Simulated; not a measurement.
Polarisabilities and homonuclear dispersion coefficients (atomic units). Level of theory: scalar-relativistic Kohn-Sham, LB94 model potential, spin-unpolarised, spherical densities, finite nucleus; Fermi nuclear charge, rms radius of each element as measured or else 0.836 A^(1/3) + 0.57 fm (a radial shooting solver on a logarithmic mesh with Libxc functionals). Response by self-consistent Sternheimer equations with the Hartree and adiabatic LDA kernel, the relativistic mass of each level held fixed and spin-orbit coupling left out. For heavy and open-shell atoms this level of theory can miss by tens of per cent. "Uncoupled" leaves out the induced potential. Quadrupole and octupole values are given only where no p, d or f shell is open.

[
 {"species": "U", "configuration": "[Rn] 5f3 6d1 7s2", "alpha1 (bohr^3)": "114.9", "alpha1, uncoupled": "219.8", "C6": "-", "recommended alpha1": "129 +/- 17"},
 {"species": "Re+", "configuration": "[Xe] 4f14 5d5 6s1", "alpha1 (bohr^3)": "25.93", "alpha1, uncoupled": "45.50", "C6": "208.5", "recommended alpha1": "-"},
 {"species": "Ru3+", "configuration": "[Kr] 4d5", "alpha1 (bohr^3)": "5.112", "alpha1, uncoupled": "7.522", "C6": "23.61", "recommended alpha1": "-"},
 {"species": "Rn2+", "configuration": "[Hg] 6p4", "alpha1 (bohr^3)": "14.87", "alpha1, uncoupled": "24.45", "C6": "125.7", "recommended alpha1": "-"},
 {"species": "Lr", "configuration": "[Rn] 5f14 7s2 7p1", "alpha1 (bohr^3)": "143.0", "alpha1, uncoupled": "173.1", "C6": "1902", "recommended alpha1": "320 +/- 20"},
 {"species": "Yb3+", "configuration": "[Xe] 4f13", "alpha1 (bohr^3)": "4.470", "alpha1, uncoupled": "8.747", "C6": "22.48", "recommended alpha1": "-"},
 {"species": "F", "configuration": "[He] 2s2 2p5", "alpha1 (bohr^3)": "3.546", "alpha1, uncoupled": "4.181", "C6": "9.274", "recommended alpha1": "3.74 +/- 0.08"},
 {"species": "Lu", "configuration": "[Xe] 4f14 5d1 6s2", "alpha1 (bohr^3)": "87.48", "alpha1, uncoupled": "164.3", "C6": "1047", "recommended alpha1": "137 +/- 7"},
 {"species": "Te2+", "configuration": "[Kr] 4d10 5s2 5p2", "alpha1 (bohr^3)": "13.67", "alpha1, uncoupled": "23.10", "C6": "89.06", "recommended alpha1": "-"},
 {"species": "Bk", "configuration": "[Rn] 5f9 7s2", "alpha1 (bohr^3)": "91.00", "alpha1, uncoupled": "167.2", "C6": "1204", "recommended alpha1": "125 +/- 25"}
]

Recommended values: Schwerdtfeger and Nagle, table of static dipole polarisabilities (2023 update), measured or computed.

Beside tabulated values, note that spin-unpolarised runs miss the spin-polarisation part of the exchange energy of open shells.

Timing: 10 timed runs behind this needed 0.15 to 1.2 s of wall time each (median 0.86 s), on one thread (processor not recorded).
